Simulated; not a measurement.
`BO[SiH](S)Cl` + `C=C1O[SiH2]1` → `B/C=C1\O[SiH2]1` + `O[SiH](S)Cl`  (formal exchange of groups at a B–O bond)

Computed with an electronic-structure code on PBE0-D4/def2-TZVP structures; ΔE is electronic, products minus reactants. CCSD(T)/CBS adds triple-zeta CCSD(T) − MP2 to the extrapolated MP2 energy (def2 sets, frozen cores). Each species was taken in one conformer, which may not be the lowest.

```csv
species,CCSD(T)/CBS(def2) energy (Eh)
`BO[SiH](S)Cl`,-1249.16746
`C=C1O[SiH2]1`,-442.70645
`B/C=C1\O[SiH2]1`,-468.09320
`O[SiH](S)Cl`,-1223.74620
```

**Question.** Work out ΔE.

**Answer.** ΔE = (-468.09320) + (-1223.74620) − (-1249.16746) − (-442.70645) = 0.03451 Eh = +90.6 kJ/mol.

Largest T1 diagnostic among the species: 0.016.

From PBE to PBE0 (25 % exact exchange), in def2-TZVPP and without D4, ΔE moves by +4.4 kJ/mol. In def2-TZVPP, CCSD(T) changes the Hartree–Fock value by −10.4 kJ/mol (the triples alone add −2.8 kJ/mol) and MP2 changes it by −13.8 kJ/mol.

Wall times of runs on species here: PBE0-D4/def2-TZVP vibrational analysis (3 runs), 96 s to 2.9 min each. They ran on 2 threads of Arm Neoverse V1 or Arm Neoverse V2. Shared hosts; development build.
